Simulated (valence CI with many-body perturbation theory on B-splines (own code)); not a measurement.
# Sg101+: calculated level list

Computed by configuration interaction combined with many-body perturbation theory (CI+MBPT): three valence electrons over a frozen Dirac-Fock core [He], radial functions for each j: 11 s, 11 p, 9 d, 7 f, 5 g, 2 h, 1 i, with the one-electron correlation potential Σ1 (screened to all orders), the two-electron term Σ2, the three-electron term Σ3, Breit, model QED; selected single and double excitations, second order for the rest (own B-spline code, finite nucleus).

No measured spectrum was set against this ion. As an estimate, large intervals hold to a few tenths of a per cent, small ones and those within an open d or f shell to about a per cent.

Levels 1 to 45 of 94, with energies above the lowest level, (2s^2 2p1/2) J=1/2. "Leading %" is the weight of the configuration and term that name the level; weights of strongly mixed levels are sums over their largest components and can fall short. In the jj column 3d3/2^4 stands for four electrons in 3d with j = 3/2. Lifetimes count E1, E2, E3, M1 and M2 decay at the calculated energies, and are blank where another channel may lead or the interval is too uncertain; long ones can be off by a factor of two.

| No. | Configuration | Term | J | E (eV) | Leading % | g | Lifetime | Leading jj |
| --- | --- | --- | --- | --- | --- | --- | --- | --- |
| 1 | 2s2.2p | 2P° | 1/2 | 0 | 100 | 0.544 |  | 2s^2 2p1/2 (100 %) |
| 2 | 2s.2p2 | 4P | 1/2 | 508 | 46 | 1.904 | 17.1 ps | 2s 2p1/2^2 (100 %) |
| 3 | 2s2.2p | 2P° | 3/2 | 8442 | 99 | 1.256 | 167 fs | 2s^2 2p3/2 (99 %) |
| 4 | 2s.2p2 | 4P | 3/2 | 8787 | 89 | 1.568 | 122 fs | 2s 2p1/2 2p3/2 (100 %) |
| 5 | 2s.2p2 | 2D | 5/2 | 8826 | 66 | 1.242 | 8.49 ps | 2s 2p1/2 2p3/2 (100 %) |
| 6 | 2s.2p2 | 2D | 3/2 | 8963 | 60 | 0.932 | 1.62 fs | 2s 2p1/2 2p3/2 (100 %) |
| 7 | 2s.2p2 | 2P | 1/2 | 8967 | 67 | 1.274 | 1.55 fs | 2s 2p1/2 2p3/2 (100 %) |
| 8 | 2p3 | 2P° | 3/2 | 9475 | 50 | 1.259 | 2.16 fs | 2p1/2^2 2p3/2 (99 %) |
| 9 | 2s.2p2 | 4P | 5/2 | 17256 | 66 | 1.378 | 6.49 fs | 2s 2p3/2^2 (100 %) |
| 10 | 2s.2p2 | 2S | 1/2 | 17443 | 67 | 1.873 | 2.02 fs | 2s 2p3/2^2 (100 %) |
| 11 | 2s.2p2 | 2P | 3/2 | 17445 | 57 | 1.130 | 1.04 fs | 2s 2p3/2^2 (100 %) |
| 12 | 2p3 | 4S° | 3/2 | 17825 | 56 | 1.398 | 1.06 fs | 2p1/2 2p3/2^2 (100 %) |
| 13 | 2p3 | 2D° | 5/2 | 17839 | 100 | 1.113 | 1.08 fs | 2p1/2 2p3/2^2 (100 %) |
| 14 | 2p3 | 2P° | 1/2 | 17946 | 100 | 0.543 | 1.03 fs | 2p1/2 2p3/2^2 (100 %) |
| 15 | 2p3 | 2P° | 3/2 | 26362 | 50 | 1.252 | 706 as | 2p3/2^3 (100 %) |
| 16 | 2s2.3s | 2S | 1/2 | 26383 | 98 | 1.952 | 501 as | 2s^2 3s (98 %) |
| 17 | 2s2.3p | 2P° | 1/2 | 26537 | 96 | 0.624 | 11.5 fs | 2s^2 3p1/2 (96 %) |
| 18 | 2s.2p.3s | 4P° | 1/2 | 26708 | 87 | 2.341 | 549 as | 2s 2p1/2 3s (99 %) |
| 19 | 2s.2p.3s | 4P° | 3/2 | 26740 | 56 | 1.463 | 505 as | 2s 2p1/2 3s (100 %) |
| 20 | 2s.2p.3s | 2P° | 1/2 | 26809 | 96 | 0.576 | 587 as | 2s 2p1/2 3s (98 %) |
| 21 | 2s.2p.3p | 4D | 1/2 | 26833 | 72 | 0.201 | 888 as | 2s 2p1/2 3p1/2 (100 %) |
| 22 | 2s.2p.3p | 4D | 3/2 | 26863 | 38 | 1.017 | 344 as | 2s 2p1/2 3p1/2 (100 %) |
| 23 | 2s.2p.3p | 4P | 1/2 | 26969 | 44 | 1.835 | 561 as | 2s 2p1/2 3p1/2 (99 %) |
| 24 | 2p2.3s | 4P | 1/2 | 27296 | 44 | 1.954 | 605 as | 2p1/2^2 3s (98 %) |
| 25 | 2p2.3p | 2P° | 1/2 | 27406 | 48 | 0.615 | 227 as | 2p1/2^2 3p1/2 (98 %) |
| 26 | 2s2.3p | 2P° | 3/2 | 29033 | 98 | 1.299 | 7.26 fs | 2s^2 3p3/2 (98 %) |
| 27 | 2s2.3d | 2D | 3/2 | 29117 | 98 | 0.765 | 112 as | 2s^2 3d3/2 (98 %) |
| 28 | 2s.2p.3p | 4P | 3/2 | 29356 | 32 | 1.378 | 1.92 fs | 2s 2p1/2 3p3/2 (100 %) |
| 29 | 2s.2p.3p | 2D | 5/2 | 29391 | 43 | 1.267 | 8.32 fs | 2s 2p1/2 3p3/2 (100 %) |
| 30 | 2s.2p.3p | 2D | 3/2 | 29402 | 42 | 1.197 | 890 as | 2s 2p1/2 3p3/2 (100 %) |
| 31 | 2s.2p.3p | 2P | 1/2 | 29407 | 45 | 1.352 | 526 as | 2s 2p1/2 3p3/2 (100 %) |
| 32 | 2s.2p.3d | 4F° | 3/2 | 29427 | 65 | 0.585 | 390 as | 2s 2p1/2 3d3/2 (100 %) |
| 33 | 2s.2p.3d | 2F° | 5/2 | 29462 | 39 | 0.949 | 741 as | 2s 2p1/2 3d3/2 (100 %) |
| 34 | 2s.2p.3d | 2P° | 3/2 | 29483 | 30 | 1.070 | 99.1 as | 2s 2p1/2 3d3/2 (100 %) |
| 35 | 2s.2p.3d | 4D° | 1/2 | 29489 | 51 | 0.461 | 91.2 as | 2s 2p1/2 3d3/2 (100 %) |
| 36 | 2s2.3d | 2D | 5/2 | 29665 | 98 | 1.168 | 142 as | 2s^2 3d5/2 (98 %) |
| 37 | 2p2.3p | 2P° | 3/2 | 29921 | 36 | 1.293 | 748 as | 2p1/2^2 3p3/2 (96 %) |
| 38 | 2s.2p.3d | 4P° | 5/2 | 29979 | 32 | 1.279 | 142 as | 2s 2p1/2 3d5/2 (100 %) |
| 39 | 2p2.3d | 2D | 3/2 | 29989 | 44 | 0.764 | 693 as | 2p1/2^2 3d3/2 (98 %) |
| 40 | 2s.2p.3d | 2F° | 7/2 | 30014 | 43 | 1.183 | 144 as | 2s 2p1/2 3d5/2 (100 %) |
| 41 | 2s.2p.3d | 2F° | 5/2 | 30030 | 43 | 1.060 | 141 as | 2s 2p1/2 3d5/2 (100 %) |
| 42 | 2s.2p.3d | 2P° | 3/2 | 30040 | 39 | 1.150 | 143 as | 2s 2p1/2 3d5/2 (97 %) |
| 43 | 2p2.3d | 2D | 5/2 | 30543 | 38 | 1.169 | 142 as | 2p1/2^2 3d5/2 (98 %) |
| 44 | 2s.2p.3s | 4P° | 5/2 | 35185 | 100 | 1.520 | 775 as | 2s 2p3/2 3s (100 %) |
| 45 | 2s.2p.3s | 2P° | 3/2 | 35237 | 73 | 1.343 | 428 as | 2s 2p3/2 3s (100 %) |

The ionisation energy to 2s2 1S_0 of the next ion comes out as 45678 eV (NIST: 45700 ± 500 eV (theoretical)). All 94 levels together are meant to be complete up to 37134 eV.

The calculation behind this took 2.3 min on one thread of Intel Xeon Platinum 8375C (Ice Lake). The host was shared with other jobs.
